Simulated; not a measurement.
The numbers below are computed, except where a source is named.
The einsteinium ion Es2+, configuration [Rn] 5f11.

Code: a radial shooting solver on a logarithmic mesh with Libxc functionals. Model: Dirac Kohn-Sham, PBE, spin-unpolarised, spherical densities, point nucleus; open shells are shared between the two j in proportion to 2j + 1; speed of light set to 1370.36 atomic units (10 times the physical value, a model run).

Energy parts (hartree):
part                       energy
total                 -30574.6271
kinetic                30619.9972
electron-nucleus      -72560.3509
Hartree                11857.3964
exchange-correlation    -491.6698

Orbitals (lengths in bohr, moments of r in powers of bohr; r(90%) holds 90 % of the orbital's charge):
\begin{tabular}{lrrrrr}
orbital & occ. & eigenvalue (hartree) & <1/r> & r(90%) & small-component weight \\ \hline
1s1/2 & 2 & -4305.383 & 98.69 & 0.0271 & 1.29e-03 \\
2s1/2 & 2 & -758.7003 & 23.49 & 0.0973 & 2.92e-04 \\
2p1/2 & 2 & -735.8996 & 23.54 & 0.0863 & 2.94e-04 \\
2p3/2 & 4 & -734.5234 & 23.48 & 0.0864 & 2.93e-04 \\
3s1/2 & 2 & -195.9946 & 9.306 & 0.229 & 1.03e-04 \\
3p1/2 & 2 & -184.6635 & 9.275 & 0.221 & 1.03e-04 \\
3p3/2 & 4 & -184.3475 & 9.259 & 0.222 & 1.03e-04 \\
3d3/2 & 4 & -163.2049 & 9.219 & 0.198 & 1.02e-04 \\
3d5/2 & 6 & -163.1158 & 9.214 & 0.198 & 1.02e-04 \\
4s1/2 & 2 & -51.50740 & 4.276 & 0.471 & 3.81e-05 \\
4p1/2 & 2 & -46.13717 & 4.204 & 0.473 & 3.71e-05 \\
4p3/2 & 4 & -46.05265 & 4.198 & 0.474 & 3.71e-05 \\
4d3/2 & 4 & -36.01537 & 4.059 & 0.476 & 3.51e-05 \\
4d5/2 & 6 & -35.99341 & 4.057 & 0.476 & 3.51e-05 \\
4f5/2 & 6 & -21.97973 & 3.846 & 0.467 & 3.19e-05 \\
4f7/2 & 8 & -21.97296 & 3.846 & 0.467 & 3.19e-05 \\
5s1/2 & 2 & -11.51697 & 2.029 & 0.945 & 1.28e-05 \\
5p1/2 & 2 & -9.33904 & 1.941 & 0.987 & 1.19e-05 \\
5p3/2 & 4 & -9.31766 & 1.938 & 0.988 & 1.19e-05 \\
5d3/2 & 4 & -5.46235 & 1.740 & 1.10 & 9.82e-06 \\
5d5/2 & 6 & -5.45765 & 1.739 & 1.10 & 9.82e-06 \\
5f5/2 & 4.71429 & -0.94858 & 1.260 & 1.67 & 5.49e-06 \\
5f7/2 & 6.28571 & -0.94779 & 1.260 & 1.67 & 5.49e-06 \\
6s1/2 & 2 & -1.89012 & 0.8370 & 2.19 & 2.68e-06 \\
6p1/2 & 2 & -1.30296 & 0.7355 & 2.51 & 2.06e-06 \\
6p3/2 & 4 & -1.29996 & 0.7344 & 2.51 & 2.06e-06 \\
\end{tabular}

The highest occupied level is 5f7/2 at -25.791 eV. The density falls to 0.001 e/bohr^3 at r = 3.57 bohr.

Timing: the calculation behind this took 0.2 s of wall time on one thread (processor not recorded).
